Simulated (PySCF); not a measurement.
Isomers of C5H4ClN, one GFN2-xTB conformer each. Single-point energies are computed at PBE0/pcSseg-1 (PySCF, gas phase, no added dispersion term), electronic only.

```json
{"SMILES": "Clc1ccccn1", "GFN2-xTB relative energy (kJ/mol)": "0.0"}
{"SMILES": "C#C/C(=C\\Cl)N=C", "GFN2-xTB relative energy (kJ/mol)": "302.2"}
{"SMILES": "Clc1cccnc1", "GFN2-xTB relative energy (kJ/mol)": "5.1"}
```

Conformers: `[CH:1]#[C:2]/[C:3](=[CH:4]\[Cl:5])[N:6]=[CH2:7]` with C2–C3–N6–C7 -1°.

Problem. What does PBE0/pcSseg-1 give for the same structures?

Solution. 
| SMILES | PBE0/pcSseg-1 E (Eh) | PBE0/pcSseg-1 (kJ/mol) | GFN2-xTB (kJ/mol) | point group |
| --- | --- | --- | --- | --- |
| Clc1ccccn1 | -707.39278 | 0.0 | 0.0 | Cs |
| Clc1cccnc1 | -707.38915 | 9.5 | 5.1 | Cs |
| C#C/C(=C\Cl)N=C | -707.27079 | 320.3 | 302.2 | Cs |

Both levels put the same isomer lowest; measured from each level's own lowest isomer, the values differ by up to 18.1 kJ/mol (C#C/C(=C\Cl)N=C: 302.2 against 320.3). As drawn, the lowest has an aromatic ring, which the highest lacks; the highest has a C≡C bond, a C=N bond and a C=C bond outside aromatic rings, which the lowest lacks. Neighbours about 10 kJ/mol apart or less (Clc1ccccn1 and Clc1cccnc1) can change places with a better method, another conformer or zero-point energy.

Problem. Which frontier levels, dipoles and rotational constants go with these structures?

Solution. 
```csv
SMILES,"HOMO (eV, PBE0/pcSseg-1)",LUMO (eV),dipole (D),"A, B, C (MHz)"
Clc1ccccn1,-7.59,-1.13,3.36,"5960, 1658, 1297"
Clc1cccnc1,-7.61,-1.15,2.06,"5938, 1613, 1269"
C#C/C(=C\Cl)N=C,-7.02,-1.75,1.73,"3869, 1481, 1071"
```

Problem. As an exercise, what shares would exp(−E/RT) give at 2000 K from these electronic energies alone (no entropy, no degeneracies)?

Solution. RT = 16.629 kJ/mol: Clc1ccccn1 64.0 %, Clc1cccnc1 36.0 %, C#C/C(=C\Cl)N=C under 0.1 %.

Timing: 3 timed runs behind this (PBE0/pcSseg-1 NMR shielding; inputs of 11 atoms) took 14 to 28 s of wall time each, on one thread of Arm Neoverse N1 (where recorded). Some hosts were shared with other jobs.
